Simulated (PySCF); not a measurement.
AlF2, charge +1, triplet, at a GFN2-xTB geometry of the parent state (such geometries of metal compounds can be far from the true shape) (a higher spin typed on purpose: for a closed-shell molecule this is an excited state).

PySCF was given this input:
```python
from pyscf import gto, scf, mp

mol = gto.M(
    atom='''
Al    0.00000000    0.00000000    0.00000000
F     0.00000000    0.00000000    1.61313589
F    -0.00000000   -0.00000000   -1.61313589
''',
    basis='def2-sv(p)',
    charge=1,
    spin=2,
    verbose=3,
)

mf = scf.UHF(mol)
mf.kernel()

pt = mp.MP2(mf)
pt.kernel()
print('E(MP2) = %.10f' % pt.e_tot)
```

Problem. Predict the MP2 correlation energy from MP2/def2-SV(P) (PySCF).

Solution. -0.4298 Eh

Problem. Estimate the nuclear repulsion energy that MP2/def2-SV(P) returns for this input.

Solution. 90.0477 Eh

Problem. What is the computed SCF-reference HOMO energy (MP2/def2-SV(P))?

Solution. -15.16 eV

Problem. What number of basis functions does MP2/def2-SV(P) give?

Solution. 46

Problem. Give the SCF-reference Mulliken (on the basis functions themselves) charges in atom order at the level MP2/def2-SV(P).

Solution. Al1 1.14, F2 -0.07, F3 -0.07

Problem. What SCF-reference <S^2> does MP2/def2-SV(P) give?

Solution. 2.062

These values belong to the state on which the SCF converged, which isn't shown to be the lowest.
